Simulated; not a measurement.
Consider the substitution at a C–N bond: `C=N/C(F)=C/[SiH3]` + HBr → `F/C(Br)=C\[SiH3]` + `C=N`.

Isolated molecules relaxed with PBE0-D4/def2-TZVP; ΔE leaves out vibrations. CBS: MP2 limit from def2 TZ/QZ plus the TZ coupled-cluster correction, frozen cores. This one scheme is used for every species. Double bonds are as drawn, so ΔE can hold a change between cis and trans. For Br outer-core shells are correlated without core-valence functions, which leaves a few kJ/mol of doubt a bond. Scalar relativity is left out up to krypton. Each species was taken in one conformer, which may not be the lowest.

```json
{"species": "`C=N/C(F)=C/[SiH3]`", "CCSD(T)/CBS(def2) energy (Eh)": "-561.28201"}
{"species": "HBr", "CCSD(T)/CBS(def2) energy (Eh)": "-2573.91920"}
{"species": "`F/C(Br)=C\\[SiH3]`", "CCSD(T)/CBS(def2) energy (Eh)": "-3040.66045"}
{"species": "`C=N`", "CCSD(T)/CBS(def2) energy (Eh)": "-94.52360"}
```

Q: Work out ΔE.

A: ΔE = (-3040.66045) + (-94.52360) − (-561.28201) − (-2573.91920) = 0.01716 Eh = +45.1 kJ/mol.

Largest T1 diagnostic among the species: 0.014.

From PBE to PBE0 (25 % exact exchange), in def2-TZVPP and without D4, ΔE moves by +3.3 kJ/mol. In def2-TZVPP, CCSD(T) changes the Hartree–Fock value by −10.3 kJ/mol (the triples alone add −0.1 kJ/mol) and MP2 changes it by −13.5 kJ/mol.

Wall times of runs on species here (2 to 12 atoms): PBE0-D4/def2-TZVPP single point (4 runs), 0.5 to 3.6 s each; CCSD(T)/def2-TZVPP single point (4 runs), 0.89 s to 5.1 min each. They ran on 2 to 4 threads of various AMD EPYC, Arm Neoverse and Intel Xeon processors (where recorded). Some hosts were shared, and the program was a development build.
